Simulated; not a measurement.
Reaction (hydrogenolysis of the Si–C bond): `C#C[SiH2]C[SiH3]` + H₂ → `C#C[SiH3]` + `C[SiH3]`

Gas-phase electronic energies from the program, PBE0-D4/def2-TZVP geometries. CBS: MP2 limit from def2 TZ/QZ plus the TZ coupled-cluster correction, frozen cores. This one scheme is used for every species. Functionals use def2-TZVPP. B3LYP here is the variant with VWN-RPA as its local correlation; programs differ in this. Each species was taken in one conformer, which may not be the lowest.

`C#C[SiH2]C[SiH3]`:

Cartesian coordinates in Å:
```
C -1.197 1.513 2.956
C -0.486 1.032 2.109
Si 0.566 0.296 0.807
C -0.472 -0.233 -0.651
Si 0.496 -1.010 -2.054
H -1.822 1.939 3.707
H 1.567 1.311 0.391
H 1.277 -0.870 1.389
H -1.225 -0.946 -0.301
H -1.009 0.642 -1.031
H -0.408 -1.401 -3.168
H 1.504 -0.050 -2.578
H 1.209 -2.224 -1.575
```

H₂:

Z-matrix (Å, degrees):
```
H
H 1 0.746
```

`C#C[SiH3]`:

Cartesian coordinates in Å:
```
C -1.072 -0.598 -1.529
C -0.412 -0.230 -0.589
Si 0.584 0.326 0.833
H -1.654 -0.924 -2.361
H 1.453 -0.787 1.288
H 1.423 1.478 0.423
H -0.321 0.735 1.935
```

`C[SiH3]`:

```xyz
8

C    -0.218    0.621   -0.736
Si    0.195   -0.556    0.659
H    -0.459    0.071   -1.648
H     0.625    1.281   -0.949
H    -1.078    1.242   -0.477
H    -0.955   -1.455    0.946
H     0.520    0.195    1.902
H     1.369   -1.399    0.304
```

(1) Is it downhill or uphill in electronic energy at CCSD(T)/CBS, and by how much? (An estimate is asked.)

(2) What do these levels give: PBE-D4, PBE0-D4, B3LYP-D4, ωB97X-V, ωB97M-V, r2SCAN, B3LYP, MP2/def2-TZVPP, HF/def2-QZVPP, MP2/def2-QZVPP, MP2/CBS(def2), CCSD/CBS(def2)? (Best estimate.)

Largest T1 diagnostic among the species: 0.013.

## Answers

(1) The calculation gave: Downhill: ΔE = -12.0 kJ/mol.

(2) The calculation gave: PBE-D4 -11.5, PBE0-D4 -13.6, B3LYP-D4 -16.7, ωB97X-V -16.9, ωB97M-V -14.0, r2SCAN -14.8, B3LYP -30.1, MP2/def2-TZVPP -7.9, HF/def2-QZVPP -40.9, MP2/def2-QZVPP -6.1, MP2/CBS(def2) -5.0, CCSD/CBS(def2) -17.2 kJ/mol.

The D4 term adds +13.4 kJ/mol with B3LYP and +7.6 kJ/mol with PBE0; it sums over pairs of atoms, weighted by their polarisabilities, and B3LYP, whose exchange is more repulsive, gets the larger term. In def2-TZVPP, CCSD(T) changes the Hartree–Fock value by +26.2 kJ/mol (the triples alone add +5.1 kJ/mol) and MP2 changes it by +33.3 kJ/mol.

Wall-clock times of runs on species here (2 to 13 atoms): CCSD(T)/def2-QZVPP single point, 0.15 s on 2 threads; PBE-D4/def2-TZVPP single point (4 runs), 0.1 to 3.1 s each on 2 to 4 threads; wB97X-V/def2-TZVPP single point (4 runs), 0.15 to 10 s each on 2 to 4 threads; wB97M-V/def2-TZVPP single point (4 runs), 0.15 to 15 s each on 2 to 4 threads; CCSD(T)/def2-TZVPP single point (4 runs), 0.1 s to 3.5 min each on 2 to 4 threads; MP2/def2-QZVPP single point (2 runs), 4.9 to 31 s each on 2 to 4 threads. They ran on Arm Neoverse V1 or Arm Neoverse V2 (where recorded). Some hosts were shared, so the times are rough. The program was a development build.
